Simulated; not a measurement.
# Ligand exchange: CH3I + CHBr2I → I2 + C2H4Br2

Species: CH3I (methyl iodide) `CI`, singlet; CHBr2I (dibromoiodomethane) `BrC(Br)I`, singlet; I2 (iodine), singlet; C2H4Br2 (1,1-dibromoethane) `CC(Br)Br`, singlet. The partners trade CH3 for I: I–CH3 and C–I bonds give way to I–I and C–CH3.

Shapes, held fixed at every level: PBE0-D4/def2-TZVP. Programs: an electronic-structure code. The zero-point and thermal change to 298 K, harmonic and unscaled (PBE0-D4/def2-TZVP), is +5.7 kJ/mol.

| level | kind | ΔH(298 K) (kJ/mol) | less CCSD(T)/def2-TZVPP | core time (sum over the molecules) |
| --- | --- | --- | --- | --- |
| SPW92/def2-TZVPP | LDA | -89.7 | -13.4 | 12 s |
| PBE-D4/def2-TZVPP | GGA | -84.6 | -8.3 | 22 s |
| r2SCAN-D4/def2-TZVPP | meta-GGA | -89.2 | -12.9 | 45 s |
| BHLYP-D4/def2-TZVPP | global hybrid | -97.9 | -21.6 | 31 s |
| r2SCAN0-D4/def2-TZVPP | global hybrid | -94.7 | -18.4 | 51 s |
| MP2/def2-SVP | perturbation theory | -93.1 | -16.8 | – |
| MP2/def2-TZVPP | perturbation theory | -67.8 | +8.5 | – |
| CCSD(T)/def2-TZVPP | coupled cluster or CI | -76.3 | 0.0 | 13 min |

The highest level, CCSD(T)/def2-TZVPP, gives ΔH(298 K) = -76.3 kJ/mol; the levels span -97.9 to -67.8. The column of differences is taken from that level and isn't an error. No measured value is set beside it here. For atoms past krypton def2 sets carry core potentials with scalar relativity. Relativity is left out for Br. Outer-core shells of Br, I are correlated in most correlated rows, in sets that cover them unevenly. Core time is wall time times threads, on shared x86 and Arm servers, and rough.

Run times: 32 timed runs behind this (inputs of 2 to 8 atoms) needed 0.3 s to 2.3 min of wall time each (median 2.1 s), on 4 threads of Arm Neoverse V1 or Arm Neoverse V2. Of these: PBE-D4/def2-TZVPP single point (4 runs), 0.65 to 2.3 s each; PBE0-D4/def2-TZVP vibrational analysis (4 runs), 3.5 s to 1.9 min each. The times give a sense of scale, and aren't a controlled comparison. The hosts were shared, so the times are rough. The program was a development build.
